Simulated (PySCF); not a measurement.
**Hs⁹⁸⁺ (hassium, charge +98): Hartree-Fock from Schrödinger to Dirac-Coulomb-Breit**

Occupied: 1s1/2, 2s1/2, 2p1/2, 2p3/2. Hartree-Fock calculated with PySCF 2.14 in an uncontracted even-tempered set (18 s from 36 bohr⁻², ratio 2.3; 16 p from 43 bohr⁻², ratio 2.3), Gaussian nucleus throughout. NR is non-relativistic, sf-X2C the spin-free one-electron X2C Hamiltonian, X2C adds the bare one-electron spin-orbit term, X2C-SNSO screens it by Boettger's factors, DC is four-component Dirac-Coulomb, and the Gaunt and Breit terms are added at first order (total energies over the DC spinors, levels after relaxing the spinors in that mean field). QED terms are absent. Levels marked empty are virtual spinors of this ion.

| Hamiltonian | E (hartree) |
| --- | --- |
| NR | -22393.7553 |
| sf-X2C | -26597.3954 |
| X2C | -26819.4111 |
| X2C-SNSO | -26809.3033 |
| DC | -26837.8872 |
| DC+Gaunt | -26785.1159 |
| DC+Breit | -26789.2585 |

```
   level (eV)         NR     sf-X2C        X2C   X2C-SNSO         DC   DC+Gaunt   DC+Breit
        1s1/2  -151706.1  -186000.6  -185816.2  -185824.6  -186198.6  -185324.7  -185376.6
        2s1/2   -35554.6   -45967.8   -45920.1   -45922.2   -45995.1   -45882.2   -45892.0
        2p1/2   -34986.0   -38071.7   -45243.1   -45039.0   -45131.0   -44937.0   -44951.3
        2p3/2   -34986.0   -38071.7   -35954.0   -35989.1   -36025.5   -35924.4   -35939.6
3s1/2 (empty)   -15160.0   -18475.8   -18466.9   -18467.3   -18485.0   -18454.2   -18458.3
3p1/2 (empty)   -14962.2   -16247.6   -18218.5   -18164.4   -18189.2   -18139.3   -18144.8
3p3/2 (empty)   -14962.2   -16247.6   -15638.2   -15648.4   -15656.5   -15629.7   -15635.2
```

Task: How large are the two-electron picture-change error of X2C and the Breit correction in the total energy?

Result: X2C-1e lies 18.4761 hartree above Dirac-Coulomb; Gaunt adds 52.7713 and the full Breit term 48.6287 hartree.

```csv
interval (eV),X2C,X2C-SNSO,DC,DC+Gaunt,DC+Breit
2p3/2 − 2p1/2,9289,9050,9106,9013,9012
3p3/2 − 3p1/2,2580,2516,2533,2510,2510
```

Weight of the small component: 1s1/2 0.188, 2s1/2 0.0468, 2p1/2 0.0470, 2p3/2 0.0370, 3s1/2 0.0185, 3p1/2 0.0184, 3p3/2 0.0157.

Koopmans' value for the highest occupied level at DC+Breit: 35939.6 eV, against an ionisation energy of 35900 ± 500 eV (theoretical estimate listed by NIST; NIST Atomic Spectra Database, ionization energies); the former lacks relaxation, correlation, QED and recoil.

The whole ladder took 220 s of wall time on 1 thread of Neoverse-N1 (shared host), launched as `OMP_NUM_THREADS=1 python relrun2.py TASK.json OUT` (a driver that calls PySCF for each Hamiltonian).
